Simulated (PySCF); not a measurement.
Dipole response of Cm⁷⁰⁺ (curium, charge +70)

[Ar] 3d8, high-spin 3F determinant. Computed with PySCF 2.14 in an uncontracted even-tempered set (17 s from 23 bohr⁻², ratio 2.5; 13 p from 30 bohr⁻², ratio 2.5; 7 d from 30 bohr⁻², ratio 2.5; 4 f from 110 bohr⁻², ratio 2.7; 3 g from 170 bohr⁻², ratio 2.7), with the spin-free X2C one-electron Hamiltonian (Gaussian nucleus). Coupled (time-dependent) response in atomic units; α is the mean over directions.

```
method  mean α (bohr³)  C₆ (like pair)      S(−4)
   UHF       0.0005310       2.676e-05  1.479e-07
  PBE0       0.0005327       2.680e-05  1.529e-07
```

S(−4) is the Cauchy moment in α(ω) = α(0) + S(−4) ω² + …

Spin-orbit coupling is absent.

α(iu) at UHF:

```tsv
u (hartree)	α(iu) (bohr³)
0	0.0005310
10.0	0.0005171
20.0	0.0004844
40.0	0.0004151
60.0	0.0003659
80.0	0.0003304
100	0.0003016
150	0.0002425
200	0.0001953
300	0.0001288
500	6.411e-05
```

A single London oscillator, α(iu) = α/(1 + u²/ω²), gives C₆ = (3/4) ω α². Matching the computed C₆ needs ω = 4 × 2.676e-05 / (3 × 0.0005310²) = 127 hartree.

For an ion, C₆ is the dispersion term alone; charge-induced terms of lower order in 1/R come first.

Spin-orbit coupling is strong in this species (close to jj coupling), so the high-spin LS determinant is a model state, not a physical level.
